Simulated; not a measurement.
Kinetic energies: the exact non-interacting value of the Kohn-Sham orbitals and orbital-free approximations, as 100 (|E| - |E exact|)/|E exact|, negative where the magnitude is too small. Species: Eu2+ [Xe] 4f7; Am [Rn] 5f7 7s2; Te51+ 1s1; Lr2+ [Rn] 5f14 7s1. Method: non-relativistic Kohn-Sham, exchange-only PBE, spin-polarised, spherical densities, point nucleus; computed with a radial shooting solver on a logarithmic mesh with Libxc functionals. Every spin shell is full or empty, so the densities are truly spherical. Functionals are evaluated on that one density, not self-consistently.

functional          Eu2+       Am    Te51+     Lr2+
exact (hartree)  10422.4  27694.4  1351.66  33555.7
Thomas-Fermi       -5.02    -4.35    -8.22    -4.24
von Weizsacker    -61.50   -66.59    0.00   -67.50
TF + vW           +33.48   +29.06   +91.78   +28.26
TF + vW/9          -0.74    -0.64    +2.89    -0.63
TF + vW/5          +2.68    +2.33   +11.78    +2.26
LC94               -0.01    +0.04    +2.37    +0.04
APBEK              +0.03    +0.06    +2.21    +0.06
revAPBEK           +0.19    +0.19    +3.10    +0.18
Perdew 92          -0.73    -0.63    +2.91    -0.62
Thakkar            -0.73    -0.81    +2.56    -0.84
Pearson            -0.93    -0.77    -2.21    -0.76
LKT               +17.48   +14.93   +62.79   +14.48
PG1               +13.66   +11.62   +55.49   +11.26
DePristo-Kress     -0.20    -0.19    +3.09    -0.19

Time and hardware: 4 timed runs behind this took 0.03 to 0.26 s of wall time each, on one thread (processor not recorded).
